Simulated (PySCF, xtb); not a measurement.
B(H)2(Me)(NH3) (CH8BN), SMILES BC.N (of its parts, which are bonded in the computed structure), neutral, multiplicity 1.

Harmonic wavenumbers (cm⁻¹) from GFN2-xTB (xtb 6.7.1) at its own minimum, in rising order: 163, 192, 293, 609, 617, 674, 714, 841, 955, 982, 1060, 1103, 1195, 1249, 1409, 1495, 1501, 1536, 1544, 2437, 2452, 2971, 2982, 3041, 3421, 3445, 3452.

Problem. What does PySCF with B3LYP-D3(BJ)/def2-SVP give at its own minimum? (The exact figures need the calculation; the answer reports its results.)

Solution. 213, 232, 290, 608, 616, 695, 706, 840, 980, 1050, 1071, 1166, 1196, 1287, 1319, 1452, 1455, 1623, 1626, 2398, 2439, 2978, 3034, 3083, 3443, 3550, 3567. Paired by order, the mean absolute difference is 40 cm⁻¹ and the zero-point energies are 60.5 and 61.3 kcal/mol.
